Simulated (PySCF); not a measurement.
**Telling isomers of C7H10O4 apart by NMR**

[PySCF 2.14.0 with density-fitted response routines: PBE0/pcSseg-1 with gauge-including orbitals; coordinates at the GFN2-xTB level; gas phase; one computed conformer; rapidly exchanging positions averaged; non-relativistic Hamiltonian]

Shifts are taken against calculated references (same method and geometry level): ¹H and ¹³C against TMS. Where no couplings were computed, multiplicities follow the n + 1 count of equivalent neighbours, and m marks all less simple cases (inequivalent or close neighbours, rings, F or P nearby). Shifts are as computed. Against solution values, carbons near 30 ppm lie about +3 ppm off and those near 130 ppm about +5 ppm. Of 1211 compounds with measured shifts, 218 miss one by over three times the rms of a fit or turn the order of signals round; such compounds aren't used in these exercises.

(1) Tabulate the signals of `CCOC(=O)C(=O)OC1CC1`, `CC(C)[C@H]1COC(=O)C(=O)O1` and their relative energies.

(2) What is the quickest way to tell CCOC(=O)C(=O)OC1CC1 from CC(C)[C@H]1COC(=O)C(=O)O1?

## Answers

(1) 
```tsv
SMILES	carbon types	δC	δH	E rel. (kcal/mol)
CCOC(=O)C(=O)OC1CC1	2×C 1×CH 3×CH2 1×CH3	164.1, 163.5, 65.3, 51.3, 15.9, 8.0	5.22 (m, 1H), 4.54 (q, 2H), 1.35 (t, 3H), 1.05 (m, 2H), 0.78 (m, 2H)	17.6
CC(C)[C@H]1COC(=O)C(=O)O1	2×C 2×CH 1×CH2 2×CH3	159.3, 158.8, 83.2, 68.3, 34.2, 20.1, 17.1	4.40 (m, 1H), 4.37 (m, 1H), 4.32 (m, 1H), 2.18 (m, 1H), 1.07 (d, 3H), 1.06 (d, 3H)	0.0
```

Energies are electronic energies at PBE0/pcSseg-1 on these geometries, without zero-point or thermal terms, each for the one conformer computed, which needn't be the lowest.

(2) Count the carbon signals: 6 against 7. The first has a three-membered-ring carbon (CH2) at 8.0 ppm, the second an sp3 CH bonded to O at 83.2 ppm. Their most deshielded carbons lie at 164.1 and 159.3 ppm. In the proton spectra the most deshielded non-exchanging signals are 5.22 (m, 1H) and 4.40 (m, 1H).

Time and hardware: of two timed runs behind this (PBE0/pcSseg-1 NMR shielding; inputs of 21 atoms), the shorter took 57 s of wall time and the longer 3.2 min, on one thread of Arm Neoverse V1 (where recorded). Some hosts were shared, so the times are rough.
